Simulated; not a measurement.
`CC[O][Zn][Cl]` + H₂ → `C[O][Zn][Cl]` + CH₄ at 600 K and 1 bar (hydrogenolysis of a C–C bond).

Calculated with an electronic-structure code (gas phase, PBE0-D4/def2-TZVP geometries, no zero-point term in ΔE). CBS: MP2 limit from def2 TZ/QZ plus the TZ coupled-cluster correction, frozen cores. This one scheme is used for every species. Scalar relativity is left out up to krypton. Each species was taken in one conformer, which may not be the lowest.

```json
{"species": "`CC[O][Zn][Cl]`", "CCSD(T)/CBS energy (Eh)": "-2392.51110", "H − E (kJ/mol)": "245.0", "S (J/(mol·K))": "450.2"}
{"species": "H₂", "CCSD(T)/CBS energy (Eh)": "-1.17544", "H − E (kJ/mol)": "43.9", "S (J/(mol·K))": "150.8"}
{"species": "`C[O][Zn][Cl]`", "CCSD(T)/CBS energy (Eh)": "-2353.24457", "H − E (kJ/mol)": "157.9", "S (J/(mol·K))": "398.6"}
{"species": "CH₄", "CCSD(T)/CBS energy (Eh)": "-40.46206", "H − E (kJ/mol)": "140.4", "S (J/(mol·K))": "215.7"}
```

H − E and S are ideal-gas, rigid-rotor, harmonic terms from PBE0-D4/def2-TZVP, for one conformer and one mirror image of each species. The MP2-based limit puts H₂ 0.8 mEh under its directly extrapolated value; such offsets cancel only in part. 1 Eh = 2625.50 kJ/mol, R = 8.31446 J/(mol·K).

Problem. By hand: ΔE, ΔH, ΔS and ΔG.

Solution. ΔE = (-2353.24457) + (-40.46206) − (-2392.51110) − (-1.17544) = -0.02009 Eh = -52.7 kJ/mol. Δ(H − E) = 157.9 + 140.4 − 245.0 − 43.9 = 9.4, so ΔH = -43.3 kJ/mol. ΔS = 398.6 + 215.7 − 450.2 − 150.8 = 13.3 J/(mol·K). ΔG = -43.3 − 600 × (13.3)/1000 = -51.3 kJ/mol.

Problem. By hand: the equilibrium constant, and the temperature at which ΔG would vanish if ΔH and ΔS stayed fixed.

Solution. log₁₀ K = −ΔG/(RT ln 10) = 4.5. ΔH and −TΔS have one sign here, so there is no such temperature.

The number of gas molecules stays the same, so ΔS is small and ΔH decides. A doubt of 5 kJ/mol in ΔE shifts log₁₀ K by 0.4 here. Other conformers and mirror images would add mixing entropy, several J/(mol·K) or more a flexible species. Modes under 60 cm⁻¹, often nearly free rotors, make the harmonic entropy too high. These are equilibria of isolated gas molecules and say nothing of rates. Largest T1 diagnostic: 0.015 (customary marks: 0.02 for closed shells, 0.045 for open ones).

Wall times of runs on species here (2 to 10 atoms): PBE0-D4/def2-TZVP relaxation (4 runs), 0.15 to 59 s each; PBE0-D4/def2-TZVP vibrational analysis (4 runs), 0.15 s to 3.3 min each. They ran on 2 to 4 threads of AMD EPYC 7R43 or Arm Neoverse V1 (where recorded). Some hosts were shared with other jobs. The program was a development build.
